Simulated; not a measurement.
Several starts with the same atoms were relaxed. [silanone]+. Multiplicity 2 throughout.

Atoms are numbered as in this geometry, which each start damages in one way:

```xyz
4

Si    -0.0070     0.0399     0.0001
O     -0.2618     1.5221    -0.0003
H     -1.0430    -0.9839    -0.0140
H      1.3118    -0.5782     0.0143
```
Charge +1, spin multiplicity 2.

Calculation: frozen-core MP2/def2-TZVP, unrestricted as run.

```tsv
	start	first stationary point	final structure	point group	ΔE (kcal/mol)
A	all coordinates scaled by 1.25	minimum	same bonds	C2v	49.5
B	bond Si1-O2 stretched by 0.9 A	minimum	same bonds	C2v	49.5
C	bond Si1-H3 stretched by 1.4 A	minimum	same bonds	C2v	49.5
D	all coordinates scaled by 0.88	minimum	same bonds	C2v	49.5
E	positions of Si1 and O2 exchanged	minimum	lost Si–H; formed O–H (bonds: 1 H–O, 1 H–Si, 1 O–Si)	Cs	0.0
```

ΔE is the electronic energy of the final structure above the lowest one found. Bonds are judged by distance (1.2 times the sum of covalent radii, 1.32 for bridging hydrogen, 1.5 where pieces are held stiffly; atoms across a flat four-ring of two O, N, S or halogen bridges, and doubly bridged s-block atoms, are not joined). A few starts can't show that the lowest structure is among them.
